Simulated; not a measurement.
Values are calculated unless marked as measured or tabulated.
Species: the neptunium ion Np+. Configuration: [Rn] 5f5 7s1 (not the ground configuration). Code: a radial shooting solver on a logarithmic mesh with Libxc functionals. Model: non-relativistic Kohn-Sham, PBE, spin-polarised, spherical densities, point nucleus; open shells are filled with parallel spins first (spin-orbit coupling, left out, can overturn this in heavy ions); relativity is left out, which matters for an element this heavy.

X-ray form factor f0, the Fourier transform of the density (f0(0) = 92):

sin(theta)/lambda (1/angstrom),f0 (electrons)
0.05,90.589
0.1,87.100
0.15,82.687
0.2,77.990
0.25,73.364
0.3,69.038
0.4,61.562
0.5,55.368
0.6,50.043
0.8,41.459
1,35.107
1.25,28.951
1.5,23.881
2,16.911

Time and hardware: the calculation behind this needed 0.28 s (wall time) on one thread (processor not recorded).
